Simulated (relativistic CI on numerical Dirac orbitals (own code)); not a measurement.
# Sensitivity of the levels of Mc IX to α and to the nuclear radius

Method of calculation: Dirac-Coulomb-Breit CI, separate exchange-only KLI orbitals for each configuration, derivatives by finite differences, unscaled Slater integrals, QED left out (own radial code, finite nucleus).

CI space (outside the closed core [Rn] 5f14): 6d5.7s2, 6d7, 6d6.7s, 6d5.7s.7p, 6d3.7s2.7p2, 6d4.7s2.8s. Levels of other configurations are missing.

With x = (α/α₀)² − 1 an excitation energy changes as ω = ω₀ + qx; K = 2q/ω₀ is the relative enhancement. Terms are leading LS components, so labels can repeat. The field-shift factor is F = δν/δ⟨r²⟩ for the transition from the lowest level.

Lowest level 6d7 4F_9/2.

```tsv
Level	ω₀ (cm⁻¹)	q (cm⁻¹)	K	F (GHz/fm²)
6d7 2P_3/2	11855.6	-12790	-2.16	99.6
6d7 2D_5/2	18891.2	-7686	-0.814	91.9
6d7 4F_7/2	39447.8	31460	1.59	97.1
6d7 4P_3/2	47975.5	18810	0.784	202
6d7 4P_5/2	48931.9	5886	0.241	307
6d7 2G_9/2	49299.3	27770	1.13	109
6d7 4P_1/2	53254.3	20350	0.764	187
6d7 2H_11/2	59553.9	32920	1.11	75.9
6d7 2G_7/2	61741.6	8961	0.29	280
6d7 2F_5/2	67577.2	7006	0.207	275
6d6.7s 6D_9/2	83008.9	-354700	-8.55	2970
6d7 2D_3/2	84030.2	5031	0.12	388
6d7 4F_5/2	87930.6	36640	0.833	357
6d7 2P_3/2	91684.9	15870	0.346	471
6d7 2P_1/2	96847.8	31580	0.652	420
6d6.7s 4P_5/2	97388.6	-317300	-6.52	2710
6d7 2H_9/2	99639.4	57020	1.14	231
6d7 2G_7/2	100693.1	-167400	-3.33	1900
6d7 2F_7/2	102412.5	-129700	-2.53	1310
6d6.7s 6D_3/2	108226.4	-301300	-5.57	2620
6d6.7s 6D_1/2	113314.0	-335700	-5.93	2940
6d6.7s 6D_7/2	119824.2	-326200	-5.44	3010
6d6.7s 6D_9/2	125882.1	-331100	-5.26	3050
```

At this charge configurations can still be misplaced by up to about 7 % of their energy. Terms inside the open d or f shell come out 10 to 20 % too wide with unscaled integrals. Levels and lines within the n = 5 or 6 shells can be off by up to 10 % or somewhat more, and those that change n by about 2 %, since core polarisation is missing.
